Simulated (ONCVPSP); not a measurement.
## Varying the ONCV potential for Po

Base potential:

- Element: polonium (Po)
- Generator: ONCVPSP 4.0.1
- Type: optimised norm-conserving Vanderbilt (ONCV)
- Functional: PBE
- Relativity: scalar-relativistic
- Frozen core: [Kr] 4d10 4f14
- Valence charge: 24
- Reference configuration: 5s2 5p6 5d10 6s2 6p4
- Partial waves: 5s+6s: rc 1.30 bohr, ncon 3, nbas 6, qcut 8.4 1/bohr, 2 projectors; 5p+6p: rc 1.65 bohr, ncon 4, nbas 8, qcut 10.4 1/bohr, 2 projectors; 5d: rc 1.90 bohr, ncon 4, nbas 8, qcut 7.2 1/bohr, 2 projectors, debl 3.3 Ha; f scattering state at 0.11 Ha: rc 1.90 bohr, ncon 3, nbas 7, qcut 6.8 1/bohr, 3 projectors, debl 1.7 Ha
- Local potential: polynomial inside 0.85 bohr (lpopt 5, dvloc0 0 Ha)
- Core correction: polynomial model core, fcfact 0.15

Cutoffs, loose and tight: the cutoffs (Ha) at which the residual kinetic energy of the hardest occupied pseudo-wave falls to 1 and 0.1 mHa per electron. They do not see the model core or the augmentation charge, which bear on the density cutoff. Test errors are all-electron minus pseudo excitation energies from the reference, over the configurations 5s2 5p6 5d10 6s2 6p3; 5s2 5p6 5d10 6s2 6p2; 5s2 5p6 5d10 6s2 6p1; 5s2 5p6 5d10 6s2 6p3.5. A dash means not determined; rows that change the core or the reference have their own tests.

A true bound ghost makes a file unfit for plane-wave use even where its test errors are small: the radial tests pick states by their node count and pass the ghost by.

```json
{"change": "base", "outcome": "generated", "cutoff, loose": "30 Ha", "cutoff, tight": "36 Ha", "bound ghosts": "s", "GHOST(+) flags above zero": "p, d", "largest test error (meV)": "-30"}
{"change": "d: qcut 4.5", "outcome": "generated", "cutoff, loose": "67 Ha", "cutoff, tight": "87 Ha", "bound ghosts": "s", "GHOST(+) flags above zero": "p, d", "largest test error (meV)": "-41"}
{"change": "d: qcut 7", "outcome": "generated", "cutoff, loose": "30 Ha", "cutoff, tight": "36 Ha", "bound ghosts": "s", "GHOST(+) flags above zero": "p", "largest test error (meV)": "-30"}
{"change": "d: qcut 8", "outcome": "generated", "cutoff, loose": "30 Ha", "cutoff, tight": "36 Ha", "bound ghosts": "s", "GHOST(+) flags above zero": "p, d", "largest test error (meV)": "-29"}
{"change": "d: qcut 8.8", "outcome": "generated", "cutoff, loose": "30 Ha", "cutoff, tight": "36 Ha", "bound ghosts": "s", "GHOST(+) flags above zero": "p, d", "largest test error (meV)": "-29"}
{"change": "d: qcut 9.5", "outcome": "generated", "cutoff, loose": "30 Ha", "cutoff, tight": "36 Ha", "bound ghosts": "s", "GHOST(+) flags above zero": "p", "largest test error (meV)": "-28"}
{"change": "d: qcut 10.2", "outcome": "generated", "cutoff, loose": "30 Ha", "cutoff, tight": "36 Ha", "bound ghosts": "s", "GHOST(+) flags above zero": "p", "largest test error (meV)": "-28"}
{"change": "d: qcut 10.8", "outcome": "generated", "cutoff, loose": "30 Ha", "cutoff, tight": "36 Ha", "bound ghosts": "s", "GHOST(+) flags above zero": "p", "largest test error (meV)": "-28"}
```

Q: What comes out with this change to the base: d: qcut 6.3?

A: outcome: generated; cutoff, loose: 30 Ha; cutoff, tight: 61 Ha; bound ghosts: s; GHOST(+) flags above zero: p, d; largest test error (meV): -32.

Q: What comes out with this change to the base: d: qcut 5.6?

A: outcome: generated; cutoff, loose: 56 Ha; cutoff, tight: 68 Ha; bound ghosts: s; GHOST(+) flags above zero: p, d; largest test error (meV): -34.

Q: What comes out with this change to the base: d: qcut 4.9?

A: outcome: generated; cutoff, loose: 64 Ha; cutoff, tight: 81 Ha; bound ghosts: s; GHOST(+) flags above zero: p, d; largest test error (meV): -38.

Reading the sweep of the qcut of the d channel (base included, trends over the rows without a ghost): Bound ghosts are found at 4.5, 4.9, 5.6, 6.3, 7, 7.2, 8, 8.8, 9.5, 10.2, 10.8 1/bohr. Every judged row has one, so this setting neither creates nor removes them.

Run times: 11 timed runs behind this took 5.5 to 5.8 s of wall time each (median 5.5 s), on one thread (processor not recorded).
